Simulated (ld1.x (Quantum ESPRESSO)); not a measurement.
Logarithmic derivatives: In, TM

indium (In), norm-conserving Troullier–Martins (Kleinman–Bylander form), made with ld1.x (Quantum ESPRESSO) 7.5 (PBEsol, scalar-relativistic). Core [Kr] 4d10, reference 5s2 5p1. Waves: 5s (bound): rc 1.80 bohr; 5p (bound): rc 3.05 bohr. Local part: all-electron potential smoothed inside 2.00 bohr (lloc = -2). Core correction: a·sin(br)/r model core, default radius (core density twice the valence density).

The phase is arctan(r·u′/u) with u = r·R(r), unwrapped; energies in Ry, scanned from -3 to 5 Ry. A pole is an energy at which the radial function vanishes at the test radius. The pseudo phase is shifted by a multiple of π to meet the all-electron one at the reference energy, and phase errors are pseudo minus all-electron; the curves can meet again beyond the range given. Levels narrower than the energy grid can be missing from the lists of poles.

For each channel, where are the poles, and over which energies does the pseudopotential scatter like the atom?

```json
{"channel": "s", "radius (bohr)": "3.29", "reference energy (Ry)": "-0.61", "poles, all-electron": "-0.05, 4.79", "poles, pseudo": "-0.06, 2.19", "unbroken range about the reference energy with phases within 0.05 rad": "below 0.9", "phase error 1 Ry above the reference energy (rad)": "-0.011"}
{"channel": "p", "radius (bohr)": "3.29", "reference energy (Ry)": "-0.19", "poles, all-electron": "0.82", "poles, pseudo": "0.79, 3.73", "unbroken range about the reference energy with phases within 0.05 rad": "below 1.6", "phase error 1 Ry above the reference energy (rad)": "-0.010"}
```

Phases in the p channel:

```json
{"E (Ry)": "-3.00", "all-electron": "1.381", "pseudo": "1.380"}
{"E (Ry)": "-2.76", "all-electron": "1.371", "pseudo": "1.370"}
{"E (Ry)": "-2.52", "all-electron": "1.359", "pseudo": "1.359"}
{"E (Ry)": "-2.28", "all-electron": "1.345", "pseudo": "1.345"}
{"E (Ry)": "-2.04", "all-electron": "1.328", "pseudo": "1.328"}
{"E (Ry)": "-1.80", "all-electron": "1.307", "pseudo": "1.306"}
{"E (Ry)": "-1.56", "all-electron": "1.279", "pseudo": "1.278"}
{"E (Ry)": "-1.32", "all-electron": "1.240", "pseudo": "1.239"}
{"E (Ry)": "-1.08", "all-electron": "1.183", "pseudo": "1.181"}
{"E (Ry)": "-0.84", "all-electron": "1.086", "pseudo": "1.084"}
{"E (Ry)": "-0.60", "all-electron": "0.892", "pseudo": "0.890"}
{"E (Ry)": "-0.36", "all-electron": "0.383", "pseudo": "0.382"}
{"E (Ry)": "-0.12", "all-electron": "-0.635", "pseudo": "-0.636"}
{"E (Ry)": "0.12", "all-electron": "-1.188", "pseudo": "-1.190"}
{"E (Ry)": "0.36", "all-electron": "-1.399", "pseudo": "-1.403"}
{"E (Ry)": "0.60", "all-electron": "-1.506", "pseudo": "-1.513"}
{"E (Ry)": "0.84", "all-electron": "-1.575", "pseudo": "-1.585"}
{"E (Ry)": "1.08", "all-electron": "-1.627", "pseudo": "-1.643"}
{"E (Ry)": "1.32", "all-electron": "-1.672", "pseudo": "-1.698"}
{"E (Ry)": "1.56", "all-electron": "-1.717", "pseudo": "-1.761"}
{"E (Ry)": "1.80", "all-electron": "-1.767", "pseudo": "-1.851"}
{"E (Ry)": "2.04", "all-electron": "-1.831", "pseudo": "-2.020"}
{"E (Ry)": "2.28", "all-electron": "-1.923", "pseudo": "-2.498"}
{"E (Ry)": "2.52", "all-electron": "-2.080", "pseudo": "-3.741"}
{"E (Ry)": "2.76", "all-electron": "-2.404", "pseudo": "-4.323"}
{"E (Ry)": "3.00", "all-electron": "-3.122", "pseudo": "-4.512"}
{"E (Ry)": "3.24", "all-electron": "-3.880", "pseudo": "-4.605"}
{"E (Ry)": "3.48", "all-electron": "-4.232", "pseudo": "-4.665"}
{"E (Ry)": "3.72", "all-electron": "-4.396", "pseudo": "-4.710"}
{"E (Ry)": "3.96", "all-electron": "-4.487", "pseudo": "-4.750"}
{"E (Ry)": "4.20", "all-electron": "-4.546", "pseudo": "-4.789"}
{"E (Ry)": "4.44", "all-electron": "-4.588", "pseudo": "-4.834"}
{"E (Ry)": "4.68", "all-electron": "-4.619", "pseudo": "-4.892"}
{"E (Ry)": "4.92", "all-electron": "-4.644", "pseudo": "-4.982"}
```

Timing: the calculation behind this needed 1.3 s (wall time) on one thread (processor not recorded).
